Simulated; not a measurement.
The numbers below are computed, except where a source is named.
Sn3+, configuration [Kr] 4d10 5s0.5 6s0.5 (fractional occupations, a model configuration). Level of theory: Dirac Kohn-Sham, PBE, spin-unpolarised, spherical densities, point nucleus (a radial shooting solver on a logarithmic mesh with Libxc functionals).

X-ray form factor f0, the Fourier transform of the density (f0(0) = 47):

sin(theta)/lambda (1/angstrom)  f0 (electrons)
0.05                                    46.370
0.1                                     44.792
0.15                                    42.716
0.2                                     40.317
0.25                                    37.699
0.3                                     35.025
0.4                                     30.083
0.5                                     26.086
0.6                                     23.056
0.8                                     19.064
1                                       16.377
1.25                                    13.499
1.5                                     10.930
2                                        7.377

Time and hardware: the run behind this took 0.13 s (wall time) on one thread (processor not recorded).
